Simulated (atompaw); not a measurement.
Pseudopotential generation for Bi (Z = 83): PAW (atompaw), PBE, scalar-relativistic.

* Element: Bi (Z = 83)
* Generator: atompaw 4.2.0.5
* Type: PAW
* Functional: PBE
* Relativity: scalar-relativistic
* Frozen core: [Xe] 4f14 5d10
* Valence charge: 5
* Reference configuration: 6s1.5 6p3.5
* Partial waves: 6s (bound): rc 1.65 bohr; 6s channel at -0.5 Ry: rc 2.75 bohr; 6p (bound): rc 2.75 bohr; 6p channel at 2.5 Ry: rc 2.75 bohr; 6d channel at 0.25 Ry: rc 2.75 bohr
* Local potential: troulliermartins scheme with l = 3 at 1 Ry, radius 1.95 bohr
* Core correction: smooth core density matched at 1.65 bohr
* Augmentation charge: sinc compensation charge, radius 2.45 bohr; PAW radius 2.75 bohr; waves and projectors: custom rrkj gramschmidtortho

All-electron outer shells of the reference configuration (PBE, scalar-relativistic, ld1.x):

```
shell  level (eV)  outermost node (bohr)  outermost maximum (bohr)
   5p      -96.74                   0.48                      0.86
   5d      -27.90                   0.51                      1.03
   6s      -15.00                   0.98                      1.86
   6p       -4.91                   1.14                      2.44
```

(1) Does this generation succeed?

Answers

(1) No. atompaw 4.2.0.5 stopped with "atompaw: The overlap operator has at least one negative eigenvalue!": the overlap operator built from these waves and projectors is not positive definite.

Time and hardware: the atompaw run behind this lasted 9 s of wall time on one thread (processor not recorded).
